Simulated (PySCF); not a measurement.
# Si3H5BrO3

Si3H5BrO3 is a molecule, neutral, singlet. The structure was relaxed in the gas phase by PBE0-D3(BJ)/def2-SVP. No frequency run checks that it is a minimum.

SMILES: Br[SiH]1O[SiH2]O[SiH2]O1

Coordinates in Å:
```
O1     -0.024   -1.544    0.115
Si2     1.264   -0.973   -0.783
O3      1.031    0.662   -0.974
Si4    -0.133    1.715   -0.428
O5     -1.240    0.810    0.437
Si6    -1.184   -0.749    0.979
Br7    -0.622   -0.751    3.120
H8      1.250   -1.643   -2.107
H9      2.532   -1.213   -0.050
H10     0.490    2.727    0.462
H11    -0.831    2.338   -1.579
H12    -2.495   -1.406    0.826
```

Shieldings: GIAO PBE0/pcSseg-1. Shifts are against computed references at the same level: H TMS (σ 31.27 ppm), Si TMS (σ 352.0 ppm). Core levels by delta-SCF with SCAN, pcX-2 on the ionised atom and pcseg-1 elsewhere, spin-free X2C (2p3/2 is the spin-free 2p value less a third of a first-order spin-orbit splitting); from the vacuum level, for chosen atoms.

Question: Give the NMR and core-level values of the distinct atoms.

Answer: 
```tsv
atoms	bonded to	σ (ppm)	δ (ppm)	core level (eV)
O1 O5	2 Si	219.8	-	1s 538.36
Si2 Si4	2 O + 2 H	383.1	-31.1	2p3/2 108.46
O3	2 Si	250.9	-	1s 538.33
Si6	1 Br + 2 O + 1 H	381.3	-29.3	2p3/2 108.82
Br7	1 Si	2441.5	-	-
H8 H11	1 Si	26.08	5.18	-
H9 H10	1 Si	26.00	5.27	-
H12	1 Si	25.70	5.56	-
```

Values are those of this one static structure; atoms that internal rotation interchanges would show their mean in an NMR spectrum.

Question: Which of Si2, Si6 holds its core electrons tightest, and by how much against the loosest?

Answer: Si6 (bonded to 1 Br + 2 O + 1 H), by 0.36 eV over Si2 (bonded to 2 O + 2 H).

Question: By CAM-B3LYP/def2-SVPD (TDDFT singlets, Tamm-Dancoff triplets, ionisation by delta-SCF), where does absorption start, and what does vertical ionisation take?

Answer: The lowest singlet lies at 7.54 eV (f 0.024), the strongest of the first 6 at 7.57 eV (f 0.040), the lowest triplet at 7.07 eV; vertical ionisation takes 10.92 eV.

Shieldings and excitations lack spin-orbit coupling, which matters at and next to atoms heavier than Zn.

Run times: 3 timed runs behind this (inputs of 12 atoms) needed 21 s to 3.5 min of wall time each, on one thread of Intel Xeon 6975P-C. For example: PBE0/pcSseg-1 NMR shielding, 21 s; TDDFT CAM-B3LYP/def2-SVPD, 3.5 min. Each time covers all that its run computed. The hosts were shared with other jobs.
